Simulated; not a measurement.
Effect of the nuclear size on the nobelium ion No3+, [Rn] 5f13. All-electron calculation, Dirac Kohn-Sham, PBE, spin-unpolarised, spherical densities, finite nucleus; open shells are shared between the two j in proportion to 2j + 1; Fermi nuclear charge, rms radius 5.9 fm. Program: a radial shooting solver on a logarithmic mesh with Libxc functionals. The rms radius is varied about that value; shifts are against it.

rms radius (fm),total energy shift (eV),density at nucleus (e/bohr^3),1s1/2 shift (meV),2s1/2 shift (meV),5p1/2 shift (meV),6s1/2 shift (meV),6p1/2 shift (meV),5f7/2 shift (meV),7s1/2 (empty) shift (meV)
5.3031,-186,1.566e+07,-69300,-13100,-26.7,-49.8,-4.25,3.71,-7.83
5.6334,-83.4,1.499e+07,-31100,-5880,-12.0,-22.3,-1.91,1.67,-3.52
5.8989,0,1.449e+07,0.000,0.000,0.000,0.000,0.000,0.000,0.000
6.4534,177,1.357e+07,66300,12500,25.7,47.5,4.08,-3.55,7.48
7.2026,424,1.253e+07,158000,29800,61.6,113,9.78,-8.48,17.9

Slopes of the eigenvalues against <r^2> in GHz/fm^2, as finite differences over the two radii next to the reference (eigenvalue slopes, not the field-shift constants of lines): 1s1/2 2380000, 2s1/2 448000, 5p1/2 921, 6s1/2 1700, 6p1/2 146, 5f7/2 -127, 7s1/2 (empty) 268.

Time and hardware: 5 timed runs behind this took 0.2 s of wall time each, on one thread (processor not recorded).
